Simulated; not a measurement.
Final energies of [GeH3O3]+ in kcal/mol relative to the state "singlet", each level at its own relaxed geometry (unnamed code in def2-TZVP; open shells unrestricted; singlets unrestricted at PBE, unrestricted at r2SCAN, unrestricted at B3LYP (VWN5), unrestricted at PBE0). A few starts can't show that the lowest structure is among them.

The multiplicity alone is fixed; the levels may sit in different spatial states of the open shells.

The structure taken as zero, at PBE0/def2-TZVP:

```xyz
7

O     -1.3240    -1.0710    -0.6962
Ge    -0.0588    -0.1591    -0.0491
O     -0.2873     1.5162     0.1326
O      1.2995    -1.0949     0.3350
H     -2.1305    -0.5904    -0.9362
H      0.4247     2.0578     0.5020
H      2.0764    -0.6587     0.7120
```
Charge +1, spin multiplicity 1.

| state | ends at PBE0 as | PBE | r2SCAN | B3LYP (VWN5) | PBE0 |
|---|---|---|---|---|---|
| singlet | bonds of the start, trigonal planar (Cs) | 0.0 | 0.0 | 0.0 | 0.0 |
| triplet | bonds of the start, pyramidal, angles summing to 291° (Cs) | 62.9 | 64.1 | 66.8 | 69.9 |
